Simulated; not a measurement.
Consider the redistribution: `[SiH3]O[SiH2][GeH3]` + `CS[SiH2]S` → `[SiH3]S[SiH2]S` + `CO[SiH2][GeH3]`.

Program: an electronic-structure code. Geometries: PBE0-D4/def2-TZVP. ΔE: electronic, gas phase. CCSD(T)/CBS adds triple-zeta CCSD(T) − MP2 to the extrapolated MP2 energy (def2 sets, frozen cores). DFT in def2-TZVPP. For Ge outer-core shells are correlated without core-valence functions, which leaves a few kJ/mol of doubt a bond. Scalar relativity is left out up to krypton. One conformer a species, not always the lowest.

CCSD(T)/CBS gives +21.3 kcal/mol.

Q: Another level gave +17.4 kcal/mol. Which?
A. HF/def2-TZVPP
B. PBE-D4/def2-TZVPP
C. r2SCAN/def2-TZVPP
D. SCS-MP2/def2-TZVPP

A: B. PBE-D4 17.4, r2SCAN 20.1, SCS-MP2/def2-TZVPP 22.4, HF/def2-TZVPP 24.7 kcal/mol.

Largest T1 diagnostic among the species: 0.012.

From PBE to PBE0 (25 % exact exchange), in def2-TZVPP and without D4, ΔE moves by +1.1 kcal/mol. The D4 term adds −1.1 kcal/mol with B3LYP and −0.6 kcal/mol with PBE0; it sums over pairs of atoms, weighted by their polarisabilities, and B3LYP, whose exchange is more repulsive, gets the larger term.

CCSD(T)/CBS has its own doubt, a few kJ/mol and more with outer-core shells, so smaller differences from it don't rank the levels.

B3LYP here is the variant with VWN-RPA as its local correlation; programs differ in this.

Wall times of runs on species here (10 to 12 atoms): PBE-D4/def2-TZVPP single point (4 runs), 1.7 to 3.5 s each; CCSD(T)/def2-TZVPP single point (4 runs), 48 s to 4.8 min each. They ran on 2 to 4 threads of various AMD EPYC, Arm Neoverse and Intel Xeon processors. The hosts were shared with other jobs. The program was a development build.
